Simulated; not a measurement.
Geometry (Å), basis def2-TZVP:
```xyz
5

B     -0.26354    -0.00591     0.88138
B      0.15223     0.00694    -0.54607
H     -0.60363    -0.01635     2.04729
H      0.32280     1.04429    -1.23141
H      0.38117    -1.01843    -1.23256
```

Output of a run of the program:

```
Functional definition: B3LYP
integrals: 0.01 GiB planned
470 factors; their error is unknown
mean field: 0.15 GiB planned
mean field evaluation 1: about -1398.3243 eV, gradient 2.3e1 eV
mean field evaluation 2: about -1396.9330 eV, gradient 2.9e1 eV
mean field evaluation 4: about -1400.2102 eV, gradient 1.9e0 eV
mean field evaluation 8: about -1400.2243 eV, gradient 2.3e-2 eV
mean field evaluation 16: about -1400.2191 eV, gradient 1.7e-5 eV
mean field -1400.21912264 eV, -51.4571036546 hartree, gradient 1.7e-5 eV, S^2 0.000000; 0 other end points of the search recorded, 0 dependent functions left out
the calculation of the forces begins
reference -1400.21934425 eV, -51.4571117985 hartree; 7, 7 occupied and 73, 73 virtual orbitals, 470 factors
relax step   1: F+E_penalty+E_count = -1400.31015407 eV  Δ(F+E_penalty+E_count) = +0.000e0 eV  max|allowed force component| = 2.088e0 eV/Å  Δτ_max = 0.0000 Å  (26 SCF iters, accepted)
these checks for a lower state are left out or cut short: starts, cluster_reference, orbital_swaps, neighbouring_geometries, increment
integrals: 0.01 GiB planned
470 factors; their error is unknown
mean field: 0.15 GiB planned
mean field -1400.27673400 eV, -51.4592208329 hartree, gradient 1.3e-5 eV, S^2 0.000000; 0 other end points of the search recorded, 0 dependent functions left out
the calculation of the forces begins
reference -1400.27695566 eV, -51.4592289788 hartree; 7, 7 occupied and 73, 73 virtual orbitals, 470 factors
relax step   2: F+E_penalty+E_count = -1400.36763612 eV  Δ(F+E_penalty+E_count) = -5.748e-2 eV  max|allowed force component| = 7.611e-1 eV/Å  Δτ_max = 0.0234 Å  (30 SCF iters, accepted)
these checks for a lower state are left out or cut short: starts, cluster_reference, orbital_swaps, neighbouring_geometries, increment
integrals: 0.01 GiB planned
470 factors; their error is unknown
mean field: 0.15 GiB planned
mean field -1400.28529155 eV, -51.4595353171 hartree, gradient 1.4e-5 eV, S^2 0.000000; 0 other end points of the search recorded, 0 dependent functions left out
the calculation of the forces begins
reference -1400.28551349 eV, -51.4595434733 hartree; 7, 7 occupied and 73, 73 virtual orbitals, 470 factors
relax step   3: F+E_penalty+E_count = -1400.37616655 eV  Δ(F+E_penalty+E_count) = -8.530e-3 eV  max|allowed force component| = 2.257e-2 eV/Å  Δτ_max = 0.0138 Å  (30 SCF iters, accepted)
these checks for a lower state are left out or cut short: starts, cluster_reference, orbital_swaps, neighbouring_geometries, increment
integrals: 0.01 GiB planned
470 factors; their error is unknown
mean field: 0.15 GiB planned
mean field evaluation 32: about -1400.2853 eV, gradient 8.6e-2 eV
mean field -1400.28534036 eV, -51.4595371107 hartree, gradient 2.1e-5 eV, S^2 0.000000; 0 other end points of the search recorded, 0 dependent functions left out
the calculation of the forces begins
reference -1400.28556235 eV, -51.4595452686 hartree; 7, 7 occupied and 73, 73 virtual orbitals, 470 factors
relax step   4: F+E_penalty+E_count = -1400.37621523 eV  Δ(F+E_penalty+E_count) = -4.867e-5 eV  max|allowed force component| = 5.105e-3 eV/Å  Δτ_max = 0.0021 Å  (22 SCF iters, accepted)
these checks for a lower state are left out or cut short: starts, cluster_reference, orbital_swaps, neighbouring_geometries, increment
integrals: 0.01 GiB planned
470 factors; their error is unknown
mean field: 0.15 GiB planned
mean field -1400.28533798 eV, -51.4595370231 hartree, gradient 1.3e-5 eV, S^2 0.000000; 0 other end points of the search recorded, 0 dependent functions left out
the calculation of the forces begins
reference -1400.28555997 eV, -51.4595451814 hartree; 7, 7 occupied and 73, 73 virtual orbitals, 470 factors
relax step   5: F+E_penalty+E_count = -1400.37621467 eV  Δ(F+E_penalty+E_count) = +5.582e-7 eV  max|allowed force component| = 3.820e-3 eV/Å  Δτ_max = 0.0010 Å  (22 SCF iters, rejected (line search))
these checks for a lower state are left out or cut short: starts, cluster_reference, orbital_swaps, neighbouring_geometries, increment
integrals: 0.01 GiB planned
470 factors; their error is unknown
mean field: 0.15 GiB planned
mean field -1400.28533973 eV, -51.4595370875 hartree, gradient 7.0e-5 eV, S^2 0.000000; 0 other end points of the search recorded, 0 dependent functions left out
the calculation of the forces begins
reference -1400.28556172 eV, -51.4595452457 hartree; 7, 7 occupied and 73, 73 virtual orbitals, 470 factors
relax step   6: F+E_penalty+E_count = -1400.37621643 eV  Δ(F+E_penalty+E_count) = -1.208e-6 eV  max|allowed force component| = 4.216e-5 eV/Å  Δτ_max = 0.0004 Å  (19 SCF iters, accepted)
integrals: 0.01 GiB planned
470 factors; their error is unknown
mean field: 0.15 GiB planned
mean field evaluation 64: about -1400.2853 eV, gradient 1.6e-5 eV
mean field -1400.28533973 eV, -51.4595370875 hartree, gradient 7.0e-5 eV, S^2 0.000000; 1 other end points of the search recorded, 0 dependent functions left out
the calculation of the forces begins
reference -1400.28556172 eV, -51.4595452457 hartree; 7, 7 occupied and 73, 73 virtual orbitals, 470 factors
Total energy: -1400.37643843 eV, -51.4628849031 hartree
Atom 0 at    -0.262961    -0.005850     0.878695 Å, force    -0.000030    -0.000010    -0.000007 eV/Å
Atom 1 at     0.162839     0.007185    -0.582677 Å, force     0.000042    -0.000025     0.000004 eV/Å
Atom 2 at    -0.596149    -0.016095     2.022093 Å, force     0.000016     0.000020    -0.000012 eV/Å
Atom 3 at     0.313497     1.042240    -1.199115 Å, force    -0.000019     0.000022     0.000021 eV/Å
Atom 4 at     0.371800    -1.016943    -1.200368 Å, force    -0.000010    -0.000006    -0.000006 eV/Å
Dipole moment:    -0.058260    -0.001784     0.199911 e Å
```

**Question.** Write an input that produces this run.

**Answer.** This is not unique; one that fits is 
Input:
```yaml
crystal:
  periodic: [false, false, false]
  atoms:
    - {symbol: B, position_ang: [-0.26354270, -0.00590829, 0.88138014]}
    - {symbol: B, position_ang: [0.15222994, 0.00694290, -0.54607441]}
    - {symbol: H, position_ang: [-0.60363152, -0.01634721, 2.04729040]}
    - {symbol: H, position_ang: [0.32279832, 1.04428514, -1.23140877]}
    - {symbol: H, position_ang: [0.38117125, -1.01843443, -1.23255927]}
basis:
  gaussian:
    orbitals: def2-TZVP
hamiltonian:
  xc: b3lyp
  dispersion: d3bj
total_charge: -1
relax: {f_tol: 0.002, max_steps: 150}
```
